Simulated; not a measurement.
As5+, configuration [Ar] 3d10.

Calculated with a radial shooting solver on a logarithmic mesh with Libxc functionals: scalar-relativistic Kohn-Sham, LDA (Slater exchange, VWN5 correlation), spin-unpolarised, spherical densities, finite nucleus; Fermi nuclear charge, rms radius 4.0968 fm.

Energy parts (hartree):
total: -2251.48905
kinetic: 2294.13129
electron-nucleus: -5360.03646
Hartree: 893.19293
exchange-correlation: -78.77682

Orbitals (lengths in bohr, moments of r in powers of bohr):
orbital	occ.	eigenvalue (hartree)	<1/r>
1s	2	-432.4601	33.42
2s	2	-57.03695	7.357
2p	6	-50.37846	7.217
3s	2	-9.43526	2.386
3p	6	-7.37144	2.238
3d	10	-3.95340	1.937
4s	0	-2.57298	0.8368
4p	0	-2.07761	0.7465
4d	0	-1.36096	0.5866
4f	0	-0.85242	0.3679

The highest occupied level is 3d at -107.58 eV. Summed over all electrons, <r^2> = 9.256 bohr^2, which gives a Langevin (diamagnetic) susceptibility term of -7.33 x 10^-6 cm^3/mol. The electron density at the nucleus is 3.578e+04 e/bohr^3 (large components only). The density falls to 0.001 e/bohr^3 at r = 2.17 bohr.

The run behind this took 2.8 s of wall time on one thread (processor not recorded).
